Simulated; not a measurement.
Reactions of CH₇BSiZn, SMILES `B[CH]([SiH3])[ZnH]`.

Program: an electronic-structure code. Geometries: PBE0-D4/def2-TZVP. ΔE: electronic, gas phase. CCSD(T)/CBS adds triple-zeta CCSD(T) − MP2 to the extrapolated MP2 energy (def2 sets, frozen cores). This one scheme is used for every species, atoms too. Functionals use def2-TZVPP. B3LYP here is the variant with VWN-RPA as its local correlation; programs differ in this. Open shells (•) are unrestricted, without spin–orbit coupling. Spin–orbit coupling would lower the free atoms: a little for B, C, Si. For Ge outer-core shells are correlated without core-valence functions, so the limit isn't a true one: a few kJ/mol of doubt a bond, and 10 to 20 or more in all where bonds break to atoms. Scalar relativity is left out up to krypton.

| reaction | B3LYP-D4 (kcal/mol) | ωB97M-V (kcal/mol) | r2SCAN-D4 (kcal/mol) | CCSD(T)/CBS(def2) (kcal/mol) |
| --- | --- | --- | --- | --- |
| `B[CH]([SiH3])[ZnH]` + `C#[C][GeH3]` → `C#[C][ZnH]` + `B[CH]([SiH3])[GeH3]` | -0.7 | -1.4 | -0.6 | -0.9 |
| `B[CH]([SiH3])[ZnH]` → B• + C• + 7 H• + Si• + Zn (atom) | 801.2 | 806.5 | 810.0 | 801.1 |
| `B[CH]([SiH3])[ZnH]` + `[OH][GeH3]` → `[ZnH][O][GeH3]` + `BC[SiH3]` | -8.6 | -7.2 | -7.9 | -7.7 |
| `B[CH]([SiH3])[ZnH]` + CH₄ → `B[CH](C)[ZnH]` + SiH₄ | 17.0 | 17.4 | 17.5 | 17.7 |
| `B[CH]([SiH3])[ZnH]` + H₂ → `[ZnH2]` + `BC[SiH3]` | 1.9 | 2.3 | 3.7 | 4.8 |

Largest T1 diagnostic: 0.017, for Zn (atom).

Wall-clock times of runs on species here (2 to 13 atoms): PBE0-D4/def2-TZVPP single point (12 runs), 0.05 to 4.2 s each; PBE0-D4/def2-TZVP vibrational analysis (8 runs), 0.15 to 96 s each. They ran on 2 to 4 threads of various Arm Neoverse and Intel Xeon processors (where recorded). Some hosts were shared with other jobs. The program was a development build.
